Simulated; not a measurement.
`[NH2][SbH][OH]` + `C=N` → `C=[N][SbH][OH]` + NH₃  (ligand exchange at the Sb–N bond)

Gas-phase electronic energies from the program, PBE0-D4/def2-TZVP geometries. CCSD(T)/CBS is the MP2 limit (def2-TZVPP, def2-QZVPP) plus CCSD(T) − MP2 in def2-TZVPP, frozen cores. This one scheme is used for every species. DFT in def2-TZVPP. def2 core potentials past Kr. For Sb outer-core shells are correlated without core-valence functions, which leaves a few kJ/mol of doubt a bond. Each species was taken in one conformer, which may not be the lowest.

```tsv
level	ΔE (kcal/mol)
CAM-B3LYP-D4	-1.4
revPBE	-1.8
CCSD/def2-SVP	-1.9
MP2/CBS(def2)	-2.4
```

Question: What does CCSD(T)/CBS give? (Best estimate.)

Answer: Computed: -1.6 kcal/mol. The listed levels differ from it by 0.2, -0.2, -0.3, -0.8 kcal/mol.

Largest T1 diagnostic among the species: 0.015.

Leaving LDA and LC-ωPBE aside and taking each functional with its dispersion term where it has one, the values, not all of them listed here, spread over 2.0 kcal/mol, from revPBE-D4 to ωB97X-V. At CCSD(T), def2-SVP lies −0.9 kcal/mol from the extrapolated value and def2-TZVPP −0.3 kcal/mol.

CCSD(T)/CBS has its own doubt, a few kJ/mol and more with outer-core shells, so smaller differences from it don't rank the levels.

Wall times of runs on species here (4 to 8 atoms): revPBE-D4/def2-TZVPP single point (4 runs), 0.56 to 1.9 s each; PBE0-D4/def2-TZVP vibrational analysis (4 runs), 7.5 s to 1.9 min each. They ran on 2 threads of various AMD EPYC and Arm Neoverse processors (where recorded). Some hosts were shared, so the times are rough. The program was a development build.
